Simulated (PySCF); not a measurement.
PBE0-D3(BJ)/def2-SVP geometry optimisation, gas phase with PySCF 2.14 and geomeTRIC: cis-[Cr(NH3)2(CN)4]-, charge -1, multiplicity 4. Start (model start, shaken):

```
17

Cr    0.0000    0.0045   -0.0041
N    -0.0134   -0.0068    2.0301
H     0.9433    0.0201    2.4280
H    -0.4805    0.8235    2.4407
H    -0.4696   -0.8301    2.4349
C     0.0104   -0.0202   -2.0219
N    -0.0285   -0.0193   -3.2076
N     2.0415   -0.0190    0.0041
H     2.4377    0.9395   -0.0377
H     2.4273   -0.4719    0.8178
H     2.4124   -0.4783   -0.8308
C    -2.0271    0.0159   -0.0121
N    -3.1805    0.0133   -0.0088
C    -0.0017    2.0167    0.0010
N    -0.0184    3.1811    0.0204
C    -0.0232   -2.0021    0.0018
N    -0.0096   -3.1500    0.0114
```

```json
{"step": "0", "E − E(start) / kcal mol⁻¹": "0.00", "largest force / Eh bohr⁻¹": "0.04895"}
{"step": "1", "E − E(start) / kcal mol⁻¹": "-4.86", "largest force / Eh bohr⁻¹": "0.02733"}
{"step": "2", "E − E(start) / kcal mol⁻¹": "-8.49", "largest force / Eh bohr⁻¹": "0.02960"}
{"step": "3", "E − E(start) / kcal mol⁻¹": "-10.23", "largest force / Eh bohr⁻¹": "0.00630"}
{"step": "4", "E − E(start) / kcal mol⁻¹": "-10.69", "largest force / Eh bohr⁻¹": "0.00274"}
{"step": "5", "E − E(start) / kcal mol⁻¹": "-10.90", "largest force / Eh bohr⁻¹": "0.00257"}
{"step": "6", "E − E(start) / kcal mol⁻¹": "-10.99", "largest force / Eh bohr⁻¹": "0.00164"}
{"step": "7", "E − E(start) / kcal mol⁻¹": "-11.06", "largest force / Eh bohr⁻¹": "0.00071"}
{"step": "8", "E − E(start) / kcal mol⁻¹": "-11.08", "largest force / Eh bohr⁻¹": "0.00077"}
{"step": "9", "E − E(start) / kcal mol⁻¹": "-11.10", "largest force / Eh bohr⁻¹": "0.00073"}
{"step": "10", "E − E(start) / kcal mol⁻¹": "-11.12", "largest force / Eh bohr⁻¹": "0.00086"}
{"step": "11", "E − E(start) / kcal mol⁻¹": "-11.16", "largest force / Eh bohr⁻¹": "0.00118"}
{"step": "12", "E − E(start) / kcal mol⁻¹": "-11.19", "largest force / Eh bohr⁻¹": "0.00157"}
{"step": "13", "E − E(start) / kcal mol⁻¹": "-11.24", "largest force / Eh bohr⁻¹": "0.00165"}
{"step": "14", "E − E(start) / kcal mol⁻¹": "-11.29", "largest force / Eh bohr⁻¹": "0.00199"}
{"step": "15", "E − E(start) / kcal mol⁻¹": "-11.35", "largest force / Eh bohr⁻¹": "0.00119"}
{"step": "16", "E − E(start) / kcal mol⁻¹": "-11.38", "largest force / Eh bohr⁻¹": "0.00099"}
{"step": "17", "E − E(start) / kcal mol⁻¹": "-11.40", "largest force / Eh bohr⁻¹": "0.00059"}
{"step": "18", "E − E(start) / kcal mol⁻¹": "-11.40", "largest force / Eh bohr⁻¹": "0.00044"}
```

The optimisation met its thresholds. End point:

```
17

Cr   -0.1025   -0.0102   -0.0816
N    -0.1389    0.0347    2.0554
H     0.7493    0.2111    2.5200
H    -0.7925    0.7735    2.3119
H    -0.5091   -0.8605    2.3727
C    -0.0546   -0.0453   -2.1103
N     0.1397   -0.0675   -3.2606
N     2.0393    0.0123   -0.2064
H     2.4597    0.8622    0.1645
H     2.4728   -0.8200    0.1893
H     2.1823   -0.0025   -1.2177
C    -2.1224   -0.0296    0.0779
N    -3.2684   -0.0350    0.2963
C     0.0776    2.0516    0.0668
N     0.3570    3.1571    0.3178
C     0.1208   -2.0618    0.1368
N     0.4100   -3.1532    0.4343
```

Metal–donor distances, start → end: N2 2.034 → 2.138 Å, C6 2.018 → 2.030 Å, N8 2.042 → 2.146 Å, C12 2.027 → 2.026 Å, C14 2.012 → 2.075 Å, C16 2.007 → 2.075 Å.

No frequencies were computed, so the end point may be a saddle point.

The job took 23 min on one thread of Arm Neoverse N1 (shared host), with 201 basis functions and a peak of 1.1 GiB, launched as `OMP_NUM_THREADS=1 python lf_run.py task.json out`.
